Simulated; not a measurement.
Relaxation of mer-MnBr3(THF)3 (C₁₂H₂₄Br₃MnO₃) with UKS PBE-D4/def2-SVP.

```sh
$ dft run in.yaml --threads 4 --pin off --events-out ev --progress --plain --max-ram 66560MiB --backend cuda --devices 0, --max-vram 37GiB
```

```yaml
crystal:
  periodic: [false, false, false]
  atoms:
    - {symbol: Br, position_ang: [0.280440, -0.311100, 2.334920]}
    - {symbol: Br, position_ang: [0.200660, -0.349800, -2.262510]}
    - {symbol: Br, position_ang: [2.752640, -0.255360, -0.011320]}
    - {symbol: C, position_ang: [-2.874150, -0.438920, -0.682180]}
    - {symbol: C, position_ang: [-4.172830, 0.272250, -0.302350]}
    - {symbol: C, position_ang: [-3.666180, 1.634070, 0.166760]}
    - {symbol: C, position_ang: [-2.371330, 1.239770, 0.863060]}
    - {symbol: C, position_ang: [0.926260, 2.909230, -1.228700]}
    - {symbol: C, position_ang: [1.464380, 4.286920, -0.867240]}
    - {symbol: C, position_ang: [2.226290, 3.973700, 0.417560]}
    - {symbol: C, position_ang: [1.309910, 2.949940, 1.078510]}
    - {symbol: C, position_ang: [0.986230, -3.502400, 1.233630]}
    - {symbol: C, position_ang: [1.506270, -4.871540, 0.815510]}
    - {symbol: C, position_ang: [2.235780, -4.523550, -0.478260]}
    - {symbol: C, position_ang: [1.311200, -3.470560, -1.079840]}
    - {symbol: Mn, position_ang: [0.435260, -0.272010, 0.032440]}
    - {symbol: O, position_ang: [-1.827220, 0.171500, 0.083170]}
    - {symbol: O, position_ang: [0.639820, 2.255470, 0.014840]}
    - {symbol: O, position_ang: [0.673310, -2.804480, 0.021350]}
    - {symbol: H, position_ang: [-2.896330, -1.511390, -0.459060]}
    - {symbol: H, position_ang: [-2.645870, -0.304310, -1.746400]}
    - {symbol: H, position_ang: [-4.857090, 0.337240, -1.144720]}
    - {symbol: H, position_ang: [-4.669260, -0.247540, 0.518030]}
    - {symbol: H, position_ang: [-3.456960, 2.278830, -0.688070]}
    - {symbol: H, position_ang: [-4.353970, 2.141690, 0.838090]}
    - {symbol: H, position_ang: [-1.632560, 2.043060, 0.904220]}
    - {symbol: H, position_ang: [-2.566110, 0.877260, 1.881910]}
    - {symbol: H, position_ang: [0.005580, 2.931510, -1.817250]}
    - {symbol: H, position_ang: [1.684640, 2.331670, -1.772970]}
    - {symbol: H, position_ang: [2.094920, 4.694010, -1.652830]}
    - {symbol: H, position_ang: [0.645220, 4.979810, -0.668310]}
    - {symbol: H, position_ang: [3.187580, 3.516090, 0.182900]}
    - {symbol: H, position_ang: [2.386460, 4.843260, 1.049380]}
    - {symbol: H, position_ang: [1.856090, 2.229470, 1.692500]}
    - {symbol: H, position_ang: [0.544860, 3.435410, 1.698770]}
    - {symbol: H, position_ang: [0.081270, -3.540770, 1.845060]}
    - {symbol: H, position_ang: [1.762930, -2.948980, 1.777640]}
    - {symbol: H, position_ang: [2.154530, -5.306520, 1.571600]}
    - {symbol: H, position_ang: [0.678170, -5.553410, 0.616800]}
    - {symbol: H, position_ang: [3.207890, -4.082740, -0.255390]}
    - {symbol: H, position_ang: [2.371250, -5.373110, -1.142390]}
    - {symbol: H, position_ang: [1.854340, -2.738440, -1.682520]}
    - {symbol: H, position_ang: [0.525680, -3.925240, -1.696340]}
basis:
  gaussian: {orbitals: def2-SVP, fitting: {mean_field: def2-universal-jkfit}}
magnetization: {spin_polarized: true, initial_magnetization: 4}
hamiltonian: {xc: pbe, dispersion: d4}
scf: {lower_state_search: "off"}
output: {orbitals: {seedname: orbitals}}
relax: {f_tol: 0.03, max_steps: 70}
```

It took 82 s on 4 threads of AMD EPYC 7R13 on a shared host and a share (37 GiB) of an NVIDIA H100 80GB HBM3, peak host memory 0.96 GiB.

Positions (Å) and forces (eV/Å) at steps 1, 2, 3, 4, 5, 6 of 23:

```xyz
43
step=1 energy=-260336.9388 eV
Br    0.280   -0.311    2.335   -0.086    0.000    0.949
Br    0.201   -0.350   -2.263   -0.161   -0.038   -0.951
Br    2.753   -0.255   -0.011    0.687   -0.011   -0.009
C    -2.874   -0.439   -0.682   -0.222   -0.104   -0.199
C    -4.173    0.272   -0.302    0.624    0.139    0.107
C    -3.666    1.634    0.167    0.390   -0.586    0.037
C    -2.371    1.240    0.863   -0.186    0.304    0.099
C     0.926    2.909   -1.229    0.061    0.199    0.041
C     1.464    4.287   -0.867   -0.019   -0.570    0.292
C     2.226    3.974    0.418   -0.579   -0.273   -0.165
C     1.310    2.950    1.079    0.168    0.101   -0.047
C     0.986   -3.502    1.234    0.070   -0.159   -0.071
C     1.506   -4.872    0.816   -0.021    0.577   -0.264
C     2.236   -4.524   -0.478   -0.583    0.282    0.205
C     1.311   -3.471   -1.080    0.136   -0.088    0.057
Mn    0.435   -0.272    0.032   -0.687    0.166    0.007
O    -1.827    0.172    0.083    0.549   -0.058   -0.043
O     0.640    2.255    0.015   -0.233   -0.345    0.036
O     0.673   -2.804    0.021   -0.190    0.321   -0.008
H    -2.896   -1.511   -0.459    0.022   -0.482    0.036
H    -2.646   -0.304   -1.746    0.196   -0.025   -0.446
H    -4.857    0.337   -1.145   -0.471   -0.015   -0.487
H    -4.669   -0.248    0.518   -0.333   -0.291    0.442
H    -3.457    2.279   -0.688    0.103    0.414   -0.469
H    -4.354    2.142    0.838   -0.431    0.373    0.389
H    -1.633    2.043    0.904    0.386    0.307    0.029
H    -2.566    0.877    1.882   -0.019   -0.112    0.467
H     0.006    2.932   -1.817   -0.392   -0.038   -0.349
H     1.685    2.332   -1.773    0.268   -0.325   -0.289
H     2.095    4.694   -1.653    0.361    0.335   -0.520
H     0.645    4.980   -0.668   -0.449    0.451    0.080
H     3.188    3.516    0.183    0.586   -0.235   -0.104
H     2.386    4.843    1.049    0.188    0.551    0.401
H     1.856    2.229    1.692    0.182   -0.404    0.300
H     0.545    3.435    1.699   -0.314    0.217    0.359
H     0.081   -3.541    1.845   -0.378    0.022    0.369
H     1.763   -2.949    1.778    0.278    0.308    0.309
H     2.155   -5.307    1.572    0.366   -0.349    0.498
H     0.678   -5.553    0.617   -0.461   -0.446   -0.082
H     3.208   -4.083   -0.255    0.589    0.225    0.096
H     2.371   -5.373   -1.142    0.167   -0.537   -0.425
H     1.854   -2.738   -1.683    0.162    0.414   -0.299
H     0.526   -3.925   -1.696   -0.321   -0.211   -0.377
43
step=2 energy=-260337.3243 eV
Br    0.322   -0.280    2.399    0.068    0.005    0.295
Br    0.206   -0.338   -2.338    0.077    0.021   -0.310
Br    2.874   -0.248   -0.017    0.066   -0.007   -0.021
C    -2.729   -0.485   -0.697   -0.261   -0.047   -0.058
C    -4.032    0.222   -0.304    0.212    0.050   -0.013
C    -3.536    1.598    0.156    0.130   -0.202    0.043
C    -2.236    1.232    0.865   -0.291    0.232    0.114
C     0.838    2.825   -1.231    0.102    0.272   -0.107
C     1.399    4.196   -0.859    0.005   -0.221    0.087
C     2.164    3.863    0.427   -0.175   -0.074   -0.041
C     1.235    2.850    1.098    0.237    0.213    0.086
C     0.901   -3.385    1.248    0.085   -0.241    0.066
C     1.432   -4.751    0.817    0.011    0.233   -0.081
C     2.154   -4.388   -0.485   -0.183    0.076    0.048
C     1.213   -3.345   -1.091    0.189   -0.216   -0.070
Mn    0.503   -0.250    0.025   -0.635    0.064    0.036
O    -1.696    0.154    0.080    0.628   -0.163   -0.011
O     0.533    2.187    0.025   -0.036   -0.433    0.002
O     0.560   -2.704    0.026   -0.176    0.486   -0.009
H    -2.736   -1.567   -0.469    0.057   -0.124    0.027
H    -2.487   -0.356   -1.769    0.075    0.006   -0.086
H    -4.739    0.272   -1.147   -0.144   -0.011   -0.119
H    -4.529   -0.302    0.532   -0.080   -0.098    0.126
H    -3.332    2.248   -0.713    0.035    0.122   -0.138
H    -4.241    2.117    0.825   -0.132    0.107    0.083
H    -1.490    2.042    0.891    0.059    0.018   -0.035
H    -2.420    0.878    1.900    0.018   -0.060    0.095
H    -0.086    2.861   -1.834   -0.111   -0.040   -0.078
H     1.588    2.218   -1.776    0.042   -0.070   -0.053
H     2.039    4.611   -1.654    0.093    0.105   -0.139
H     0.585    4.914   -0.654   -0.133    0.125    0.013
H     3.129    3.387    0.182    0.163   -0.080   -0.021
H     2.357    4.740    1.066    0.064    0.133    0.098
H     1.771    2.094    1.700    0.014   -0.080    0.047
H     0.488    3.352    1.747   -0.103    0.013    0.085
H    -0.001   -3.433    1.883   -0.103    0.040    0.084
H     1.677   -2.807    1.788    0.050    0.073    0.057
H     2.094   -5.196    1.576    0.094   -0.107    0.132
H     0.603   -5.454    0.619   -0.142   -0.121   -0.012
H     3.134   -3.931   -0.262    0.166    0.079    0.021
H     2.313   -5.246   -1.157    0.058   -0.135   -0.110
H     1.740   -2.581   -1.690    0.015    0.073   -0.044
H     0.437   -3.816   -1.726   -0.109   -0.014   -0.087
43
step=3 energy=-260337.4366 eV
Br    0.326   -0.249    2.460   -0.003    0.077    0.057
Br    0.221   -0.289   -2.399   -0.061    0.066   -0.050
Br    2.812   -0.237   -0.032    0.123   -0.050    0.006
C    -2.673   -0.575   -0.683   -0.234   -0.115   -0.096
C    -3.990    0.116   -0.301   -0.008   -0.038   -0.029
C    -3.522    1.512    0.141    0.000    0.004    0.007
C    -2.224    1.184    0.872   -0.197    0.233    0.092
C     0.874    2.780   -1.235    0.053    0.149   -0.128
C     1.422    4.153   -0.847   -0.015    0.004   -0.006
C     2.208    3.812    0.428    0.001    0.004    0.021
C     1.300    2.782    1.103    0.116    0.132    0.122
C     0.838   -3.256    1.249    0.064   -0.214    0.183
C     1.360   -4.625    0.812   -0.012    0.004    0.006
C     2.087   -4.265   -0.491   -0.017   -0.002   -0.009
C     1.150   -3.219   -1.101    0.159   -0.186   -0.179
Mn    0.423   -0.228    0.029   -0.020    0.008    0.009
O    -1.656    0.100    0.099    0.238   -0.116   -0.013
O     0.600    2.112    0.021   -0.072   -0.032   -0.004
O     0.503   -2.563    0.022   -0.092    0.113   -0.012
H    -2.649   -1.660   -0.442    0.031    0.092    0.020
H    -2.414   -0.453   -1.757    0.020    0.021    0.084
H    -4.708    0.138   -1.147    0.068   -0.010    0.075
H    -4.482   -0.409    0.548    0.041    0.025   -0.050
H    -3.317    2.157   -0.743   -0.010   -0.058    0.057
H    -4.251    2.039    0.792    0.056   -0.059   -0.065
H    -1.482    2.004    0.881   -0.046   -0.053   -0.002
H    -2.399    0.838    1.917    0.045   -0.013   -0.104
H    -0.065    2.803   -1.828    0.062   -0.009    0.059
H     1.624    2.186   -1.805   -0.055    0.027    0.068
H     2.046    4.599   -1.649   -0.055   -0.040    0.071
H     0.593    4.862   -0.622    0.061   -0.055   -0.009
H     3.182    3.343    0.167   -0.073    0.021    0.010
H     2.409    4.690    1.078   -0.014   -0.075   -0.053
H     1.846    2.021    1.697   -0.042    0.045   -0.064
H     0.541    3.263    1.766    0.046   -0.054   -0.072
H    -0.067   -3.292    1.890    0.051    0.022   -0.066
H     1.620   -2.680    1.794   -0.062   -0.031   -0.075
H     2.019   -5.089    1.576   -0.063    0.049   -0.053
H     0.520   -5.328    0.612    0.046    0.053    0.009
H     3.075   -3.807   -0.265   -0.081   -0.007   -0.012
H     2.255   -5.131   -1.165   -0.024    0.079    0.048
H     1.678   -2.455   -1.705   -0.046   -0.065    0.067
H     0.363   -3.685   -1.739    0.020    0.054    0.077
43
step=4 energy=-260337.4636 eV
Br    0.350   -0.157    2.485    0.021   -0.060   -0.079
Br    0.200   -0.203   -2.410    0.061   -0.045    0.069
Br    2.844   -0.243   -0.024   -0.088   -0.039   -0.019
C    -2.636   -0.624   -0.668   -0.119   -0.087   -0.038
C    -3.965    0.046   -0.296    0.010   -0.043    0.003
C    -3.527    1.459    0.122    0.005   -0.005   -0.006
C    -2.225    1.174    0.861   -0.113    0.125    0.011
C     0.884    2.829   -1.232    0.027    0.065   -0.039
C     1.433    4.197   -0.836   -0.006    0.015   -0.010
C     2.233    3.847    0.427    0.008    0.000    0.011
C     1.330    2.816    1.106    0.056    0.063    0.047
C     0.806   -3.264    1.246    0.019   -0.019    0.086
C     1.311   -4.636    0.807   -0.024   -0.003    0.018
C     2.045   -4.281   -0.492   -0.014    0.001   -0.026
C     1.119   -3.232   -1.107    0.042   -0.015   -0.064
Mn    0.437   -0.197    0.035    0.154    0.008   -0.007
O    -1.627    0.088    0.103    0.002   -0.050    0.030
O     0.618    2.150    0.024   -0.041   -0.012   -0.002
O     0.485   -2.555    0.018   -0.033    0.032   -0.009
H    -2.583   -1.703   -0.405    0.018    0.083    0.011
H    -2.374   -0.511   -1.741    0.003    0.014    0.060
H    -4.685    0.038   -1.141    0.065   -0.006    0.056
H    -4.444   -0.475    0.562    0.032    0.026   -0.042
H    -3.333    2.093   -0.772   -0.007   -0.056    0.046
H    -4.269    1.982    0.760    0.046   -0.050   -0.042
H    -1.500    2.009    0.859   -0.024   -0.033   -0.003
H    -2.387    0.834    1.908    0.018    0.002   -0.068
H    -0.059    2.853   -1.815    0.048    0.005    0.040
H     1.629    2.236   -1.807   -0.031    0.035    0.037
H     2.048    4.651   -1.641   -0.037   -0.027    0.055
H     0.607    4.904   -0.598    0.049   -0.043   -0.002
H     3.200    3.374    0.151   -0.057    0.025    0.007
H     2.446    4.719    1.079   -0.011   -0.050   -0.039
H     1.880    2.048    1.686   -0.019    0.046   -0.036
H     0.576    3.290    1.777    0.043   -0.028   -0.049
H    -0.101   -3.283    1.883    0.023    0.003   -0.043
H     1.594   -2.698    1.792   -0.033   -0.005   -0.034
H     1.961   -5.108    1.573   -0.043    0.034   -0.047
H     0.463   -5.328    0.605    0.041    0.043    0.003
H     3.034   -3.826   -0.265   -0.066   -0.015   -0.003
H     2.211   -5.147   -1.166   -0.016    0.048    0.038
H     1.653   -2.478   -1.716   -0.031   -0.001    0.021
H     0.319   -3.687   -1.735    0.024    0.017    0.055
43
step=5 energy=-260337.4957 eV
Br    0.421   -0.119    2.489    0.005   -0.025   -0.122
Br    0.254   -0.162   -2.423    0.034    0.021    0.124
Br    2.901   -0.276   -0.037   -0.199    0.000   -0.011
C    -2.567   -0.731   -0.629    0.104   -0.017    0.074
C    -3.914   -0.090   -0.279    0.035    0.002    0.022
C    -3.523    1.354    0.081    0.040   -0.052   -0.005
C    -2.212    1.148    0.830    0.016   -0.071   -0.130
C     0.904    2.904   -1.218   -0.015   -0.083    0.073
C     1.451    4.266   -0.811    0.004    0.018   -0.003
C     2.275    3.898    0.431    0.008   -0.007   -0.011
C     1.388    2.861    1.113   -0.038   -0.059   -0.049
C     0.724   -3.232    1.241   -0.004    0.056   -0.022
C     1.212   -4.607    0.800   -0.030   -0.009    0.012
C     1.952   -4.259   -0.496   -0.009    0.001   -0.021
C     1.037   -3.209   -1.117   -0.027    0.033    0.049
Mn    0.489   -0.175    0.031    0.194    0.040   -0.004
O    -1.572    0.046    0.112   -0.264    0.061    0.027
O     0.658    2.201    0.033    0.022    0.029   -0.009
O     0.414   -2.515    0.010    0.041   -0.004   -0.008
H    -2.470   -1.794   -0.322    0.002    0.101   -0.016
H    -2.306   -0.644   -1.704    0.000   -0.004    0.006
H    -4.636   -0.154   -1.119    0.062   -0.001    0.050
H    -4.372   -0.593    0.600    0.016    0.024   -0.024
H    -3.352    1.957   -0.837    0.001   -0.051    0.032
H    -4.282    1.876    0.697    0.015   -0.031   -0.007
H    -1.514    2.006    0.795   -0.003   -0.032   -0.015
H    -2.354    0.835    1.887   -0.015    0.017   -0.008
H    -0.047    2.928   -1.786    0.001    0.014    0.000
H     1.641    2.320   -1.809    0.005    0.022   -0.014
H     2.048    4.734   -1.618   -0.005    0.000    0.018
H     0.626    4.963   -0.546    0.020   -0.017    0.006
H     3.234    3.428    0.128   -0.020    0.024    0.001
H     2.503    4.759    1.089    0.002   -0.004   -0.008
H     1.947    2.087    1.672    0.009    0.013    0.008
H     0.641    3.320    1.798    0.022    0.008   -0.004
H    -0.185   -3.236    1.872   -0.004   -0.009   -0.009
H     1.517   -2.673    1.783   -0.008   -0.011    0.006
H     1.854   -5.086    1.566   -0.007    0.006   -0.016
H     0.358   -5.288    0.595    0.010    0.014   -0.002
H     2.939   -3.805   -0.267   -0.018   -0.007    0.005
H     2.117   -5.125   -1.167   -0.005   -0.003    0.007
H     1.572   -2.462   -1.732   -0.007    0.004   -0.014
H     0.225   -3.657   -1.732    0.013   -0.012    0.012
43
step=6 energy=-260337.5202 eV
Br    0.472   -0.069    2.478   -0.012   -0.037   -0.016
Br    0.301   -0.078   -2.410   -0.012   -0.033    0.026
Br    2.926   -0.265   -0.048   -0.074   -0.007   -0.007
C    -2.496   -0.817   -0.589    0.187    0.047    0.157
C    -3.862   -0.213   -0.257    0.016    0.071   -0.004
C    -3.523    1.262    0.039    0.061   -0.092    0.004
C    -2.203    1.138    0.794    0.046   -0.161   -0.189
C     0.911    2.948   -1.202   -0.019   -0.065    0.084
C     1.461    4.305   -0.787    0.011    0.023    0.020
C     2.310    3.923    0.432    0.009   -0.002   -0.035
C     1.438    2.878    1.119   -0.053   -0.050   -0.051
C     0.663   -3.192    1.233   -0.026    0.089   -0.077
C     1.118   -4.576    0.790   -0.022   -0.006    0.005
C     1.872   -4.244   -0.502   -0.012    0.005   -0.013
C     0.979   -3.179   -1.126   -0.068    0.085    0.097
Mn    0.534   -0.131    0.031    0.089    0.021   -0.003
O    -1.528    0.025    0.123   -0.301    0.066    0.000
O     0.686    2.230    0.046    0.049    0.060   -0.017
O     0.380   -2.461    0.000    0.094   -0.092   -0.008
H    -2.354   -1.864   -0.240   -0.015    0.126   -0.048
H    -2.238   -0.757   -1.666    0.001   -0.014   -0.010
H    -4.583   -0.336   -1.093    0.064    0.004    0.072
H    -4.298   -0.695    0.643    0.007    0.022   -0.019
H    -3.376    1.830   -0.905    0.006   -0.053    0.041
H    -4.300    1.781    0.634   -0.008   -0.022    0.003
H    -1.533    2.016    0.719   -0.027   -0.058   -0.011
H    -2.329    0.863    1.863   -0.028    0.040   -0.003
H    -0.048    2.978   -1.753   -0.011    0.009   -0.013
H     1.640    2.374   -1.811    0.008    0.019   -0.018
H     2.040    4.787   -1.598    0.005    0.011   -0.004
H     0.641    4.995   -0.494    0.002   -0.002    0.005
H     3.263    3.458    0.103    0.001    0.013    0.002
H     2.552    4.775    1.096    0.008    0.016    0.009
H     2.008    2.099    1.659    0.014    0.006    0.011
H     0.705    3.329    1.822    0.006    0.010    0.015
H    -0.253   -3.175    1.855   -0.011   -0.008    0.014
H     1.464   -2.654    1.781   -0.001   -0.001    0.025
H     1.746   -5.071    1.556    0.007   -0.010    0.007
H     0.250   -5.236    0.580   -0.010   -0.001   -0.002
H     2.864   -3.807   -0.268    0.015   -0.002    0.009
H     2.023   -5.114   -1.170    0.003   -0.024   -0.012
H     1.525   -2.449   -1.750   -0.001    0.019   -0.027
H     0.151   -3.614   -1.728    0.001   -0.020   -0.017
```

Single mean-field runs in def2-SVP are fitted with def2-universal-jkfit.
